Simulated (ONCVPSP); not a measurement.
**Cutoff test, Lr (Z = 103), ONCV**

ONCVPSP 4.0.1 input, shortened (lines: element, Z, core and valence counts, functional; n l f; lmax; l rc ep ncon nbas qcut; lloc lpopt rc5 dvloc0; l nproj debl; icmod fcfact rcfact), PBE, scalar-relativistic:

```
  Lr 103.00   14    4        4      upf
    1    0    2.00
    2    0    2.00
    2    1    6.00
    3    0    2.00
    3    1    6.00
    3    2   10.00
    4    0    2.00
    4    1    6.00
    4    2   10.00
    4    3   14.00
    5    0    2.00
    5    1    6.00
    5    2   10.00
    5    3   14.00
    6    0    2.00
    6    1    6.00
    6    2    2.00
    7    0    1.00
    2
    0    1.65    0.00    3    8    7.60
    1    1.45    0.00    4    8    4.50
    2    2.50    0.00    5   10    3.50
    4    5    1.35    6.00
    0    2    1.50
    1    2    2.90
    2    1    0.50
    2    0.15    0.65
```

**Question.** For each optimised wave give the share of its norm inside rc, the residual kinetic energy above qcut (Ha) and the cutoffs (Ha) for errors of 10, 1, 0.1 and 0.01 mHa per electron.

**Answer.**

```
         wave  norm inside rc  residual KE  10 mHa  1 mHa  0.1 mHa  0.01 mHa
           6s           0.897      1.7e-06    16.5   20.8     24.0      26.6
           7s           0.041      5.9e-07    13.0   18.2     22.4      25.5
           6p           0.497      2.8e-02    23.8   86.4    101.0     134.5
p projector 2           0.066      1.5e-02    11.9   33.8    112.9     135.6
           6d           0.361      1.9e-03     4.7    7.1     32.6      56.8
```

The occupied waves need 86 Ha and 101 Ha for 1 and 0.1 mHa. 1 of 4 tests not solved or not reliable.

Run time: the ONCVPSP run behind this needed 8.2 s of wall time on one thread (processor not recorded).
